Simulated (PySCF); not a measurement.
FH3O2SeSi. Atoms are numbered in the order given.

```xyz
8

O     -1.6042    -1.2071     0.6087
Si    -0.8333     0.0711    -0.0716
O     -1.4681     1.4246     0.6251
F     -1.1019     0.1278    -1.6714
Se     1.4142    -0.1503     0.1786
H     -2.4932    -1.0335     0.9449
H     -1.0461     2.2701     0.4319
H      1.6186    -0.0124    -1.2753
```

Coordinates come from a B3LYP-D3(BJ)/def2-SVP optimisation. The structure was generated by enumeration, and PubChem lists no compound with its InChIKey, so it may never have been made. Other conformers were not sampled.

These are PBE/def2-TZVP (PySCF) values and carry that method's errors.

Atomic charges (e):

```json
[
 {"atom": "O1", "Mulliken": "[?]", "Löwdin": "-0.07", "meta-Löwdin": "-0.72"},
 {"atom": "Si2", "Mulliken": "[?]", "Löwdin": "-0.42", "meta-Löwdin": "1.36"},
 {"atom": "O3", "Mulliken": "[?]", "Löwdin": "-0.09", "meta-Löwdin": "-0.73"},
 {"atom": "F4", "Mulliken": "-0.27", "Löwdin": "0.02", "meta-Löwdin": "-0.49"},
 {"atom": "Se5", "Mulliken": "-0.25", "Löwdin": "0.12", "meta-Löwdin": "-0.24"},
 {"atom": "H6", "Mulliken": "[?]", "Löwdin": "0.19", "meta-Löwdin": "0.36"},
 {"atom": "H7", "Mulliken": "[?]", "Löwdin": "0.18", "meta-Löwdin": "0.36"},
 {"atom": "H8", "Mulliken": "0.14", "Löwdin": "0.07", "meta-Löwdin": "0.10"}
]
```

Q: What belongs in the gaps? (Estimate from the structure and the level; the computed values follow.)

A: 
- O1, Mulliken: -0.46
- Si2, Mulliken: 0.65
- O3, Mulliken: -0.46
- H6, Mulliken: 0.32
- H7, Mulliken: 0.32

Computed Mayer and Wiberg (Löwdin basis) orders of the bonds:
| bond | Mayer | Wiberg |
|---|---|---|
| O1–Si2 | 1.29 | 1.72 |
| Si2–O3 | 1.25 | 1.70 |
| Si2–F4 | 1.15 | 1.70 |
| Si2–Se5 | 1.14 | 1.56 |
| O1–H6 | 0.87 | 1.00 |
| O3–H7 | 0.87 | 1.01 |
| Se5–H8 | 0.94 | 1.00 |
